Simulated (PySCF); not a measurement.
Proton-shift isomers of Oc1ccncc1. All species are isolated molecules in the gas phase. One relaxed conformer stands for each flexible species; it need not be the lowest. Strings in code marks are SMILES.

All values below come from TPSSh-D3(BJ)/def2-TZVP // B3LYP-D3(BJ)/def2-SVP (PySCF). Excitations are Tamm–Dancoff values on a coarser integration grid. The basis has no diffuse functions, so Rydberg states are missing or too high.

```
species                           S1 oscillator strength  HOMO (eV)  S1–T1 gap (TDA) (eV)  LUMO (eV)
--------------------------------  ----------------------  ---------  --------------------  ---------
`Oc1ccncc1` (H–O–C–C torsion 0°)                   0.000      -6.58                  0.73      -0.93
`O=C1C=CN=CC1`                                     0.000      -6.54                  0.34      -2.89
`[nH]1ccc(cc1)=O`                                  0.000      -5.66                  0.43      -0.94
```
